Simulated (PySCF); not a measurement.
Isomers of CH12OSi4, one GFN2-xTB conformer each. Single-point energies are computed at PBE0/pcSseg-1 (PySCF, gas phase, no added dispersion term), electronic only.

Problem. Rank them by PBE0/pcSseg-1 energy, lowest first (kcal/mol).
A. `[CH3:1][Si:2]([SiH3:3])([SiH3:4])[SiH2:5][OH:6]` with C1–Si2–Si5–O6 179°, Si2–Si5–O6–H -179°
B. `[CH3:1][O:2][SiH2:3][SiH2:4][SiH2:5][SiH3:6]` with C1–O2–Si3–Si4 180°, O2–Si3–Si4–Si5 2°, Si3–Si4–Si5–Si6 -41°
C. `CO[Si]([SiH3])([SiH3])[SiH3]`
D. `[SiH3:1][O:2][SiH2:3][CH:4]([SiH3:5])[SiH3:6]` with Si1–O2–Si3–C4 35°, O2–Si3–C4–Si5 -63°
E. `[SiH3:1][CH2:2][Si@H:3]([SiH3:4])[O:5][SiH3:6]` with Si1–C2–Si3–Si4 175°, C2–Si3–O5–Si6 -19°
F. `[SiH3:1][CH2:2][SiH2:3][SiH2:4][O:5][SiH3:6]` with Si1–C2–Si3–Si4 -70°, C2–Si3–Si4–O5 140°, Si3–Si4–O5–Si6 -25°
G. `[CH3:1][O:2][SiH2:3][SiH:4]([SiH3:5])[SiH3:6]` with C1–O2–Si3–Si4 180°, O2–Si3–Si4–Si5 -63°

Solution. D (0.0), E (1.4), F (6.2), A (18.4), G (35.8), B (36.4), C (40.1).

As drawn, the lowest has an Si–C bond, which the highest lacks; the highest has an Si–Si bond, which the lowest lacks. Neighbours under 2.5 kcal/mol apart ([SiH3]O[SiH2]C([SiH3])[SiH3] and [SiH3]C[Si@H]([SiH3])O[SiH3]; CO[SiH2][SiH]([SiH3])[SiH3] and CO[SiH2][SiH2][SiH2][SiH3]) can change places with a better method, another conformer or zero-point energy. GFN2-xTB itself gives, in the same order: 0.0, 6.9, 6.8, 61.1, 59.9, 58.8, 61.8. Both levels put the same isomer lowest; measured from each level's own lowest isomer, the values differ by up to 42.7 kcal/mol (C[Si]([SiH3])([SiH3])[SiH2]O: 61.1 against 18.4).

Problem. Which frontier levels, dipoles and rotational constants go with these structures?

Solution. 
```json
{"SMILES": "[SiH3]O[SiH2]C([SiH3])[SiH3]", "HOMO (eV, PBE0/pcSseg-1)": "-8.37", "LUMO (eV)": "-0.07", "dipole (D)": "0.60", "A, B, C (MHz)": "1683, 931.5, 856.4"}
{"SMILES": "[SiH3]C[Si@H]([SiH3])O[SiH3]", "HOMO (eV, PBE0/pcSseg-1)": "-7.85", "LUMO (eV)": "-0.31", "dipole (D)": "0.71", "A, B, C (MHz)": "1428, 1001, 628.3"}
{"SMILES": "[SiH3]C[SiH2][SiH2]O[SiH3]", "HOMO (eV, PBE0/pcSseg-1)": "-7.89", "LUMO (eV)": "-0.73", "dipole (D)": "0.74", "A, B, C (MHz)": "2435, 595.8, 556.6"}
{"SMILES": "C[Si]([SiH3])([SiH3])[SiH2]O", "HOMO (eV, PBE0/pcSseg-1)": "-7.91", "LUMO (eV)": "-0.90", "dipole (D)": "1.54", "A, B, C (MHz)": "1274, 1065, 868.1"}
{"SMILES": "CO[SiH2][SiH]([SiH3])[SiH3]", "HOMO (eV, PBE0/pcSseg-1)": "-8.10", "LUMO (eV)": "-0.77", "dipole (D)": "1.42", "A, B, C (MHz)": "1474, 905.6, 703.5"}
{"SMILES": "CO[SiH2][SiH2][SiH2][SiH3]", "HOMO (eV, PBE0/pcSseg-1)": "-8.15", "LUMO (eV)": "-0.78", "dipole (D)": "1.38", "A, B, C (MHz)": "1584, 1088, 701.8"}
{"SMILES": "CO[Si]([SiH3])([SiH3])[SiH3]", "HOMO (eV, PBE0/pcSseg-1)": "-7.50", "LUMO (eV)": "-1.16", "dipole (D)": "1.16", "A, B, C (MHz)": "1163, 1094, 949.6"}
```

Timing: 7 timed runs behind this (PBE0/pcSseg-1 NMR shielding; inputs of 18 atoms) took 32 s to 1.9 min of wall time each (median 42 s), on one thread of various Arm Neoverse and Intel Xeon processors. The hosts were shared with other jobs.
